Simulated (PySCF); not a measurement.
Bonds: Mo1-O2, Mo1-C12, Mo1-C14, Mo1-C16, Mo1-C18, Mo1-C20, O2-C3, C3-C4, C3-C5, C12-O13, C14-O15, C16-O17, C18-O19, C20-O21. C4 carries H6, H7, H8; C5 carries H9, H10, H11.

Level of theory: shielding tensors at PBE0/pcSseg-1 (def2-TZVP on Mo) (GIAO), coordinates at the PBE0-D3(BJ)/def2-SVP level, in PySCF 2.14.0 with density-fitted response routines (scalar relativity only through the core potential, in vacuum, one conformer, one averaged value for each set of equivalent atoms).

Shifts are taken against calculated references (same method and geometry level): $^{13}$C (σref 184.41), $^{1}$H (σref 31.27) against TMS; $^{17}$O (σref 334.56) vs H2O.

```csv
atoms,nucleus,count,δ (ppm)
O2,$^{17}$O,1,551.9
C4/C5,$^{13}$C,2,32.5
O13,$^{17}$O,1,?
O15/O17/O19/O21,$^{17}$O,4,417.6
C14/C16/C18/C20,$^{13}$C,4,215.8
C3,$^{13}$C,1,226.0
H6/H7/H8/H9/H10/H11,$^{1}$H,6,2.30
C12,$^{13}$C,1,?
```

Fill in the missing shifts.

## Answers


- C12: 229.1 ppm, carbon bonded to Mo, O
- O13: 438.0 ppm, oxygen bonded to C

Mo is described by an effective core potential, so it has no shielding of its own here; spin–orbit effects on the atoms bonded to it, which can be large, are absent, and the values of these neighbours are rough. Shifts are as computed, not scaled to solution data. Of 1313 compounds with measured shifts, 239 miss one by over three times the rms of a fit or turn the order of signals round; such compounds aren't used in these exercises. Unscaled 17O shifts of doubly bonded oxygen tend to come out too high, by tens of ppm or more. Experimental scales use liquid or dissolved standards, which lie at an offset from isolated H2O (liquid H2O: subtract about 36 ppm).

Cost: the PBE0/pcSseg-1 Mo:def2-TZVP NMR shielding run behind this (21 atoms in its input) took 67 s on 2 threads of Intel Xeon 6975P-C, with a peak memory of 2.5 GiB. The host was shared with other jobs.
